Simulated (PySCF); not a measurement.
## Finite-field polarisability of Sr⁺ (strontium, charge +1)

[Kr] 5s1, 2S determinant. All numbers are calculated (PySCF 2.14, the spin-free X2C one-electron Hamiltonian (Gaussian nucleus), in aug-cc-pwCVTZ-X2C with one added diffuse shell each of s, p, d, f type (11s10p8d4f, 109 functions)). Frozen: [Ar] 3d10. Energy changes in a uniform field (μhartree):

```json
{"axis": "x", "F (au)": "0.0013", "HF": "-102.014", "MP2": "-71.770", "CCSD": "-80.334", "CCSD(T)": "-78.189"}
{"axis": "x", "F (au)": "0.0026", "HF": "-408.271", "MP2": "-287.447", "CCSD": "-321.562", "CCSD(T)": "-312.991"}
```

(1) Derive α along x at CCSD(T) from the two fields.

(2) And the mean polarisability at each level?

The same two fields give the second hyperpolarisability, to two digits from the fit; its basis error is larger: HF 150000, MP2 260000, CCSD 160000, CCSD(T) 160000 au.

Answers

(1) With ΔE = −αF²/2 − γF⁴/24, α = −(16 ΔE(F) − ΔE(2F))/(6F²) = 92.51 bohr³.

(2) HF 120.7, MP2 84.90, CCSD 95.05, CCSD(T) 92.51 bohr³.

Time and hardware: the PySCF run behind this needed 1.7 min of wall time on 2 threads of Arm Neoverse V1. The host was shared, so the time is rough. Work shared with other runs, such as the integrals, isn't counted.
